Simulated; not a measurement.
Correlation energies from several functionals, in hartree. Species: As4+ [Ar] 3d10 4s1; Cu [Ar] 3d10 4s1; Zn+ [Ar] 3d10 4s1; Lr+ [Rn] 5f14 7s2; Si4+ [Ne]. All-electron calculation, non-relativistic Kohn-Sham, exchange-only PBE, spin-polarised, spherical densities, point nucleus. Program: a radial shooting solver on a logarithmic mesh with Libxc functionals. Every spin shell is full or empty, so the densities are truly spherical. Functionals are evaluated on that one density, not self-consistently.

functional     As4+       Cu      Zn+      Lr+      Si4+
PW92        -2.7560  -2.5410  -2.6054  -11.047  -0.87655
VWN5        -2.7692  -2.5531  -2.6180  -11.090  -0.88107
PZ          -2.7519  -2.5361  -2.6005  -11.061  -0.87389
Chachiyo    -2.7171  -2.5009  -2.5654  -10.937  -0.86176
LYP         -1.4513  -1.3675  -1.3961  -5.6803  -0.42904
P86         -1.6395  -1.5222  -1.5586  -7.4494  -0.44371
PW91        -1.5744  -1.4535  -1.4926  -7.1156  -0.43310
OP (B88)    -1.4089  -1.3162  -1.3475  -5.5947  -0.43379
SCAN        -1.4465  -1.3628  -1.3902  -6.7287  -0.37837
r2SCAN      -1.4561  -1.3702  -1.3981  -6.7333  -0.38193

Timing: 5 timed runs behind this took 0.15 to 0.51 s of wall time each (median 0.26 s), on one thread (processor not recorded).
